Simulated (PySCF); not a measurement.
Species: C8H15P.
Atom-mapped SMILES: `[CH3:1][CH:2]([CH3:3])[C:4]1=[CH:5][P:6]1[CH:7]([CH3:8])[CH3:9]`

Definitions: NICS(0) = −σiso at the ring centroid; NICS(1) = −σiso and NICS(1)zz = −σzz at ±1 Å along the ring normal z. Level: GIAO PBE0/pcSseg-1 (PySCF, non-relativistic, gas phase) on the GFN2-xTB geometry, one conformer.

Ring bond lengths (Å), with Mayer bond orders in brackets: C4–C5 1.310 (1.71), C5–P6 1.836 (0.91), P6–C4 1.842 (0.89).

Problem. What do the NICS probes read (ppm)?

Solution. 
```csv
ring,type,NICS(0),"NICS(1), two faces","NICS(1)zz, two faces",rms pucker (Å),"centre to ring atoms, mean (Å)"
C4–C5–P6,"3-membered ring with P; formal bonds 1 double, 2 single",-25.9,-5.7 / -9.9,-11.5 / -20.8,0.00,0.96
```

Problem. What do they say, and how far can they be read as aromaticity?

Solution. 
- C4–C5–P6: mean NICS(1)zz -16.1 ppm, shielded. A hydrogen on C7, outside the ring, lies 1.53 Å from a NICS(1) probe. The two faces differ by 9.3 ppm, so no symmetry operation interchanges them. NICS(0) lies 18 ppm below the mean NICS(1).

Problem. And the bond-length index? Use HOMA with the parameters of Krygowski (1993).

Solution. 
- C4–C5–P6: HOMA -1.09; the largest term is that of P6–C4, α(R − Ropt)² = 2.45.

Problem. What is the mean of the two in-plane components of NICS at the first NICS(1) probe listed for ring C4–C5–P6, 1 Å off the ring?

Solution. The isotropic value is a third of the trace: (3 × -5.7 − (-11.5))/2 = -2.8 ppm.

Problem. List the ring angles and the Hirshfeld charges of the ring atoms.

Solution. 
- C4–C5–P6: C4 68.9° (-0.020 e), C5 69.4° (-0.098 e), P6 41.7° (+0.094 e); sum 180.0° against 180° for a flat convex ring.

Shape of the structure used: `[CH3:1][CH:2]([CH3:3])[C:4]1=[CH:5][P:6]1[CH:7]([CH3:8])[CH3:9]`: C1–C2–C4–C5 -146°, C5–P6–C7–C8 -85°.

Run time: the PBE0/pcSseg-1 NMR shielding run behind this (24 atoms in its input) took 54 s of wall time on one thread of Arm Neoverse V1, with a peak memory of 0.98 GiB. The host was shared with other jobs.
